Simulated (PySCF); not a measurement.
tetrasilane (H$_{10}$Si$_{4}$), singlet, at a GFN2-xTB geometry.

The PySCF input:
```python
from pyscf import gto, scf, dft

mol = gto.M(
    atom='''
Si    2.125832   -0.979920    0.952138
Si    1.089819    0.983751    0.304269
Si   -0.750450    0.703644   -1.090761
Si   -2.444427   -0.604187   -0.213788
H     3.284636   -0.803592    1.829553
H     1.193102   -1.852029    1.671989
H     2.600018   -1.744884   -0.204505
H     2.078802    1.892367   -0.299304
H     0.657360    1.723128    1.503663
H    -0.288131    0.112737   -2.359357
H    -1.295249    2.003580   -1.516592
H    -2.960346   -0.046722    1.039570
H    -3.603095   -0.779838   -1.091518
H    -1.957921   -1.950769    0.100489
''',
    basis='aug-cc-pvdz',
    charge=0,
    spin=0,
    verbose=4,
)

mf = dft.RKS(mol)
mf.xc = 'lda,vwn'
mf = mf.density_fit(auxbasis='def2-universal-jkfit')
mf.kernel()
```

Question: What HOMO energy does DF-SVWN5/aug-cc-pVDZ (PySCF) give?

Answer: -7.23 eV

Question: What is the computed number of basis functions (DF-SVWN5/aug-cc-pVDZ)?

Answer: 198

Question: Predict the nuclear repulsion energy from DF-SVWN5/aug-cc-pVDZ.

Answer: 323.7117 Eh

Question: Estimate the dipole moment that DF-SVWN5/aug-cc-pVDZ returns for this input.

Answer: 0.16 D

Question: Give the Mulliken (on the basis functions themselves) charges in atom order at the level DF-SVWN5/aug-cc-pVDZ.

Answer: Si1 -1.49, Si2 -1.01, Si3 -1.01, Si4 -1.49, H5 0.46, H6 0.49, H7 0.50, H8 0.54, H9 0.52, H10 0.52, H11 0.54, H12 0.50, H13 0.46, H14 0.49. The diffuse functions of this basis make Mulliken charges unreliable: the negative silicon is an artefact, since hydrogen is the more electronegative of the two.
